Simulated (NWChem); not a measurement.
|  | SMILES | formula | geometry optimised at |
|---|---|---|---|
| A | C=[C](F)[GeH3] | C2H5FGe | PBE0/def2-SVP |
| B | [PH2][GeH3] | GePH5 | PBE-D3(BJ)/def2-SVP |
| C | FB(S)S | BH2S2F | PBE0/def2-SVP |
| D | [Cl][GeH]1[O]C[O]1 | CH3ClGeO2 | PBE-D3(BJ)/def2-SVP |

Rank by dipole moment, lowest first, as NWChem gives it at OLYP/def2-SVP. Flexible species stand in one conformer each, which need not be the lowest.

B (0.75 D), A (1.05 D), D (1.34 D), C (2.25 D)
